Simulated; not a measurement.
`B/C=C(/B)CF` and `B/C=C(/B)N` differ in one atom or group.

PBE0-D4/def2-TZVP geometries, multiplicity 1. Each molecule was computed in one conformer, which needn't be the lowest.

| property | `B/C=C(/B)CF` |
| --- | --- |
| LUMO energy (B3LYP/def2-TZVPP) / eV | -2.28 |
| size of the dipole moment (ωB97M-V/def2-TZVPP) / D | 1.58 |
| HOMO energy (ωB97M-V/def2-TZVPP) / eV | -9.82 |
| LUMO energy (ωB97M-V/def2-TZVPP) / eV | -0.13 |
| HOMO–LUMO gap (PBE/def2-TZVPP) / eV | 3.59 |
| size of the dipole moment (PBE/def2-TZVPP) / D | 1.42 |

**Question.** What does the change do to each property? (An estimate is asked.)

**Answer.** Computed: 
| property | `B/C=C(/B)N` | shift |
| --- | --- | --- |
| LUMO energy (B3LYP/def2-TZVPP) / eV | -2.79 | -0.51 |
| size of the dipole moment (ωB97M-V/def2-TZVPP) / D | 2.82 | 1.24 |
| HOMO energy (ωB97M-V/def2-TZVPP) / eV | -8.81 | 1.01 |
| LUMO energy (ωB97M-V/def2-TZVPP) / eV | -0.69 | -0.56 |
| HOMO–LUMO gap (PBE/def2-TZVPP) / eV | 2.31 | -1.28 |
| size of the dipole moment (PBE/def2-TZVPP) / D | 2.86 | 1.44 |

With PBE0 the HOMO rises by 0.93 eV and the LUMO falls by 0.51 eV, so the gap narrows by about 1.44 eV. PBE moves the HOMO by 0.80 eV and ωB97M-V by 1.01 eV. Dipoles are sizes alone; their direction can turn.

B3LYP here is the variant with VWN-RPA as its local correlation; programs differ in this.

Wall-clock times of runs on species here (12 to 13 atoms): PBE0-D4/def2-TZVPP single point (2 runs), 2.5 to 3.7 s each; wB97M-V/def2-TZVPP single point (2 runs), 9.5 to 14 s each; PBE0-D4/def2-TZVP relaxation (2 runs), 36 to 52 s each. They ran on 4 threads of Arm Neoverse V1. The hosts were shared, and the program was a development build.
